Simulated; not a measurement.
Reactions of CH6BFSSi (`C[SiH](F)BS`).

Calculated with an electronic-structure code (gas phase, PBE0-D4/def2-TZVP geometries, no zero-point term in ΔE). CCSD(T)/CBS adds triple-zeta CCSD(T) − MP2 to the extrapolated MP2 energy (def2 sets, frozen cores). This one scheme is used for every species. No spin–orbit coupling; open shells (•) take unrestricted orbitals. For Se outer-core shells are correlated without core-valence functions, which leaves a few kJ/mol of doubt a bond. Scalar relativity is left out up to krypton. Each species was taken in one conformer, which may not be the lowest.

| reaction | CCSD/CBS(def2) (kcal/mol) |
| --- | --- |
| `C[SiH](F)BS` + `FCS` → `SBS` + `C[SiH](F)CF` | -28.6 |
| `C[SiH](F)BS` → `FBS` + `C[SiH]` | 54.3 |
| `C[SiH](F)BS` + CH₃OH → `COBS` + `C[SiH2]F` | -34.4 |
| `C[SiH](F)BS` + `C[SiH2]N` → `N[SiH2]CBS` + `C[SiH2]F` | -9.6 |
| `C[SiH](F)BS` + `BS` → `BSBS` + `C[SiH2]F` | -16.9 |
| `C[SiH](F)BS` + H₂Se → `C[SiH](F)[SeH]` + `BS` | -21.4 |
| `C[SiH](F)BS` → `BSC(F)[SiH3]` | 67.6 |
| `C[SiH](F)BS` → `[BH]S`• + `C[SiH]F`• | 91.0 |
| `C[SiH](F)BS` + `F[SiH2][S][AlH2]` → `[AlH2][S]BS` + `C[SiH](F)[SiH2]F` | 4.5 |
| `C[SiH](F)BS` + `N=C=O` → `C[SiH](F)N=C=O` + `BS` | -31.3 |

Problem. Give the CCSD(T)/CBS values in the same order. (An estimate is asked.)

Solution. The program gave: -28.4, 55.2, -33.9, -9.6, -16.9, -21.2, 66.8, 92.7, 4.2, -30.3 kcal/mol.

Largest T1 diagnostic: 0.018, for `N=C=O`.

Wall-clock times of runs on species here (3 to 13 atoms): PBE0-D4/def2-TZVP relaxation (23 runs), 3.7 to 67 s each; PBE0-D4/def2-TZVP vibrational analysis (21 runs), 4.5 s to 2.7 min each. They ran on 2 to 4 threads of various AMD EPYC, Arm Neoverse and Intel Xeon processors (where recorded). Some hosts were shared, so the times are rough. The program was a development build.
